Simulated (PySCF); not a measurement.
# 33S chemical shifts

[PySCF 2.14.0 with density-fitted response routines: structure optimised with GFN2-xTB; GIAO PBE0/pcSseg-1 shieldings; one conformer; non-relativistic; in vacuum; rapidly exchanging positions averaged]

Shieldings were converted by a linear fit to measured shifts: 33S: δ = 158.28 − 0.937σ (rms 33.3 ppm, 20 shifts vs sulfate, solution or neat liquid). A few per cent of atoms miss by over 2 rms, more outside the fitted compound classes.

(1) Give the 33S shifts of `C=C([SiH2]OC(C)=S)[S@@](C)=O`, `C=Cc1cncs1`, `C[C@@H](C#N)CC[S@@](C)=O`.

(2) Match the shifts 38, -69, -151 ppm to `C=Nc1cccs1`, `C/N=C\[C@@H]1CC[S@](=O)C1`, `C=Cc1cncs1`.

Results:

(1) 
```csv
compound,environment,δ (ppm)
[CH2:1]=[C:2]([SiH2:3][O:4][C:5]([CH3:6])=[S:7])[S@@:8]([CH3:9])=[O:10],S7: thione sulfur,157
[CH2:1]=[C:2]([SiH2:3][O:4][C:5]([CH3:6])=[S:7])[S@@:8]([CH3:9])=[O:10],S8: sulfoxide sulfur,-19
C=Cc1cncs1,aromatic ring sulfur,-69
C[C@@H](C#N)CC[S@@](C)=O,sulfoxide sulfur,-31
```

(2) 38: C/N=C\[C@@H]1CC[S@](=O)C1 (sulfoxide sulfur); -69: C=Cc1cncs1 (aromatic ring sulfur); -151: C=Nc1cccs1 (aromatic ring sulfur).

Run times: 6 timed runs behind this (PBE0/pcSseg-1 NMR shielding; inputs of 12 to 20 atoms) needed 19 s to 2.2 min of wall time each (median 46 s), on one thread of various Arm Neoverse and Intel Xeon processors (where recorded). Some hosts were shared with other jobs.
